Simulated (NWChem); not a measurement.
Species: InNH6O2; SMILES of its parts N.[OH][InH][OH]

```xyz
10

In    -0.3419     0.2495     0.0000
H     -1.1789     1.7539     0.0000
O     -0.0549    -0.8701     1.6739
H     -0.8495    -1.1139     2.1571
O     -0.0549    -0.8701    -1.6739
H     -0.8495    -1.1139    -2.1571
N      1.9539     0.2492     0.0000
H      2.5622     1.0643     0.0000
H      2.1350    -0.3181     0.8314
H      2.1350    -0.3181    -0.8314
```
Atoms are numbered in this order, from 1.

All runs: NWChem. The geometry was optimised at PBE0/def2-SVP. Not confirmed as a minimum by frequencies. def2 effective core potentials on In; no spin-orbit coupling. Level B3LYP/def2-SVP: energy and gradient on several grids; changes count from the extra-fine grid, which is no exact limit either.

**Question.** Which is the coarsest grid (fine; xcoarse; xfine; coarse; medium) from which on the energy stays within 100 μHa and each gradient component within 200 μHa/bohr of xfine?

**Answer.** medium.
| grid | size of the energy change (μHa) | largest change of a gradient component (μHa/bohr) |
|---|---|---|
| xcoarse | 900 | 5000 |
| coarse | < 10 | 1000 |
| medium | 20 | 90 |
| fine | < 10 | < 30 |
| xfine | < 10 | < 30 |
